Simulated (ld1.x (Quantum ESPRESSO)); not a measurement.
# Sm (Z = 62): RRKJ pseudisation with PBE, scalar-relativistic reference atom.

samarium, norm-conserving RRKJ (Kleinman–Bylander form), made with ld1.x (Quantum ESPRESSO) 7.5 (PBE, scalar-relativistic). Core [Kr] 4d10 4f6, reference 5s2 5p6 5d0 6s2 6p0. Waves: 5p (bound): rc 2.20 bohr; 5d (bound, empty): rc 3.75 bohr; 5s (bound): rc 1.30 bohr. Local part: the s channel. Core correction: Bessel-smoothed model core inside 1.15 bohr.

Occupied shells without a wave of their own: 6s. They enter only through the test configuration that unscreens the potential, and ld1.x also counts them in the model core charge.

All-electron outer shells of the reference configuration (PBE, scalar-relativistic, ld1.x):

| shell | level (eV) | outermost node (bohr) | outermost maximum (bohr) |
| --- | --- | --- | --- |
| 4d | -128.80 | 0.28 | 0.59 |
| 5s | -43.27 | 0.69 | 1.27 |
| 5p | -23.23 | 0.73 | 1.43 |
| 6s | -3.58 | 1.70 | 3.66 |
| 4f | -2.47 | – | 0.61 |
| 5d | -1.68 | 0.84 | 2.17 |
| 6p | -1.21 | 2.06 | 4.94 |

**Question.** Estimate the cutoffs (Ry, on a coarse ladder) from which the occupation-weighted sum of valence levels, in a spherical-Bessel basis at the reference potential, stays within 10 and 1 mRy of its value at 400 Ry.

**Answer.** 60 Ry and 110 Ry.

**Question.** What does a ghost test show?

**Answer.** No extra level below or beside the all-electron valence levels (p, d, s, f tested).

**Question.** Which valence shell sets the plane-wave cutoff?

**Answer.** 5s: its level needs 100 Ry to come within 1 mRy, against 55 Ry for 6s.

**Question.** Tests: 5s2 5p6 5d0 6s1 6p0; 5s2 5p6 5d0 6s0 6p0; 5s2 5p6 5d0 6s1.5 6p0; 5s2 5p6 5d0 6s0 6p2; 5s2 5p6 5d0 6s1 6p1; 5s2 5p5 5d0 6s2 6p0; 5s1 5p6 5d0 6s2 6p0. Which has the largest error in its energy relative to the reference configuration, and how large is it?

**Answer.** 5s2 5p6 5d0 6s0 6p0, with -766 meV (all-electron minus pseudo) on +17.04 eV.

ld1.x takes every shell without a wave as core, so the model core holds the 6s electrons as well and exchange and correlation see them twice. This cancels in the reference configuration, but the file is broken for other ones, and its errors say nothing about a proper core correction.

Time and hardware: the calculation behind this needed 4.3 s (wall time) on one thread (processor not recorded).
